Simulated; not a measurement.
The mean radii <r> (bohr) of the occupied orbitals of an atom or ion are listed with their occupations. Method: Dirac Kohn-Sham, PBEsol, spin-unpolarised, spherical densities, finite nucleus; Fermi nuclear charge, rms radius of each element as measured or else 0.836 A^(1/3) + 0.57 fm; computed with a radial shooting solver on a logarithmic mesh with Libxc functionals.

| orbital | occ. | <r> |
|---|---|---|
| 1s1/2 | 2 | 0.01434 |
| 2s1/2 | 2 | 0.05947 |
| 2p1/2 | 2 | 0.04833 |
| 2p3/2 | 4 | 0.05815 |
| 3s1/2 | 2 | 0.1547 |
| 3p1/2 | 2 | 0.1455 |
| 3p3/2 | 4 | 0.1633 |
| 3d3/2 | 4 | 0.1411 |
| 3d5/2 | 6 | 0.1463 |
| 4s1/2 | 2 | 0.3377 |
| 4p1/2 | 2 | 0.3366 |
| 4p3/2 | 4 | 0.3725 |
| 4d3/2 | 4 | 0.3711 |
| 4d5/2 | 6 | 0.3820 |
| 4f5/2 | 6 | 0.3761 |
| 4f7/2 | 8 | 0.3817 |
| 5s1/2 | 2 | 0.7150 |
| 5p1/2 | 2 | 0.7478 |
| 5p3/2 | 4 | 0.8281 |
| 5d3/2 | 4 | 0.9450 |
| 5d5/2 | 6 | 0.9747 |
| 6s1/2 | 2 | 1.599 |
| 6p1/2 | 2 | 1.797 |
| 6p3/2 | 4 | 2.026 |
| 7s1/2 | 2 | 3.927 |

Name the element and its charge. Open shells, if any, are shared by 2j + 1.

Answer. Z = 89, actinium, charge +1: Ac+ in [Rn] 7s2. The 1s radius gives Z: for a bare nucleus <r> = (2 gamma + 1)/(2Z) with gamma = sqrt(1 - (Z/c)^2), 0.01416 bohr for Z = 89, and screening makes it slightly larger (0.01434 here). The occupations add up to 88, and the charge is Z minus that.

The run behind this took 0.19 s (wall time) on one thread (processor not recorded).
